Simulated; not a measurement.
`CCB(N)S` + `O[SiH3]` → `CCB(S)O[SiH3]` + NH₃  (ligand exchange at a B–N bond)

Computed with an electronic-structure code on PBE0-D4/def2-TZVP structures; ΔE is electronic, products minus reactants. CCSD(T)/CBS is the MP2 limit (def2-TZVPP, def2-QZVPP) plus CCSD(T) − MP2 in def2-TZVPP, frozen cores. This one scheme is used for every species. Functionals use def2-TZVPP. B3LYP here is the variant with VWN-RPA as its local correlation; programs differ in this. One conformer a species, not always the lowest.

```json
{"level": "PBE-D4", "ΔE (kJ/mol)": "-9.1", "difference from CCSD(T)/CBS": "4.6"}
{"level": "B3LYP-D4", "ΔE (kJ/mol)": "-15.8", "difference from CCSD(T)/CBS": "-2.1"}
{"level": "PBE", "ΔE (kJ/mol)": "-5.3", "difference from CCSD(T)/CBS": "8.4"}
{"level": "PBE0", "ΔE (kJ/mol)": "-6.1", "difference from CCSD(T)/CBS": "7.6"}
{"level": "HF/def2-TZVPP", "ΔE (kJ/mol)": "-17.3", "difference from CCSD(T)/CBS": "-3.6"}
{"level": "MP2/def2-TZVPP", "ΔE (kJ/mol)": "-11.8", "difference from CCSD(T)/CBS": "1.9"}
{"level": "CCSD(T)/def2-TZVPP", "ΔE (kJ/mol)": "-13.9", "difference from CCSD(T)/CBS": "-0.2"}
{"level": "HF/def2-QZVPP", "ΔE (kJ/mol)": "-18.2", "difference from CCSD(T)/CBS": "-4.5"}
{"level": "MP2/def2-QZVPP", "ΔE (kJ/mol)": "-11.9", "difference from CCSD(T)/CBS": "1.8"}
{"level": "MP2/CBS(def2)", "ΔE (kJ/mol)": "-11.5", "difference from CCSD(T)/CBS": "2.2"}
{"level": "CCSD(T)/CBS", "ΔE (kJ/mol)": "-13.7", "difference from CCSD(T)/CBS": "0"}
```

Largest T1 diagnostic among the species: 0.012.

The D4 term adds −5.9 kJ/mol with B3LYP and −3.6 kJ/mol with PBE0; it sums over pairs of atoms, weighted by their polarisabilities, and B3LYP, whose exchange is more repulsive, gets the larger term. In def2-TZVPP, CCSD(T) changes the Hartree–Fock value by +3.4 kJ/mol (the triples alone add −0.2 kJ/mol) and MP2 changes it by +5.6 kJ/mol.

CCSD(T)/CBS has its own doubt, a few kJ/mol and more with outer-core shells, so smaller differences from it don't rank the levels.

Wall-clock times of runs on species here (4 to 15 atoms): PBE0-D4/def2-TZVPP single point (4 runs), 0.46 to 3.4 s each on 2 to 4 threads, plus one NVIDIA H100 GPU for one of the runs; PBE-D4/def2-TZVPP single point (4 runs), 1.1 to 3 s each on 2 to 4 threads, plus one NVIDIA H100 GPU for one of the runs; CCSD(T)/def2-QZVPP single point, 10 s on 2 threads; PBE0-D4/def2-TZVP vibrational analysis (3 runs), 7.5 s to 3.4 min each on 2 to 4 threads. They ran on AMD EPYC 7R13 or Arm Neoverse V1 (where recorded). Some hosts and some GPUs were shared, and the program was a development build.
